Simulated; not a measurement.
Reactions of silicon tetrafluoride.

Isolated molecules relaxed with PBE0-D4/def2-TZVP; ΔE leaves out vibrations. CCSD(T)/CBS is the MP2 limit (def2-TZVPP, def2-QZVPP) plus CCSD(T) − MP2 in def2-TZVPP, frozen cores. This one scheme is used for every species, atoms too. Functionals use def2-TZVPP. Open shells (•) are unrestricted, without spin–orbit coupling. Spin–orbit coupling would lower the free atoms: a little for F. For Se outer-core shells are correlated without core-valence functions, so the limit isn't a true one: a few kJ/mol of doubt a bond, and 10 to 20 or more in all where bonds break to atoms. Scalar relativity is left out up to krypton. One conformer a species, not always the lowest.

```
                                                                reaction  ωB97M-V (kJ/mol)  PBE0-D4 (kJ/mol)  CCSD(T)/CBS(def2) (kJ/mol)
                               silicon tetrafluoride → F• + `F[Si](F)F`•               695               667                         704
                  silicon tetrafluoride + CH₃NH₂ → `CN[Si](F)(F)F` + H–F                68                63                          68
            silicon tetrafluoride + `[AlH3]` → `F[Si](F)(F)[AlH2]` + H–F               155               134                         150
silicon tetrafluoride + `CNB(C)[SiH3]` → `CN[Si](F)(F)F` + `CB(F)[SiH3]`                71                73                          80
                                   silicon tetrafluoride → F₂ + `F[Si]F`               964               970                         997
                 silicon tetrafluoride + H₂Se → `F[Si](F)(F)[SeH]` + H–F                92                81                          90
```

Largest T1 diagnostic: 0.015, for `F[Si]F`.

Wall times of runs on species here (2 to 15 atoms): PBE0-D4/def2-TZVPP single point (13 runs), 0.15 to 4.2 s each; wB97M-V/def2-TZVPP single point (13 runs), 0.55 to 16 s each; MP2/def2-QZVPP single point (8 runs), 3.6 to 56 s each; CCSD(T)/def2-TZVPP single point (13 runs), 0.25 s to 17 min each. They ran on 2 to 4 threads of various AMD EPYC and Arm Neoverse processors (where recorded). Some hosts were shared, so the times are rough. The program was a development build.
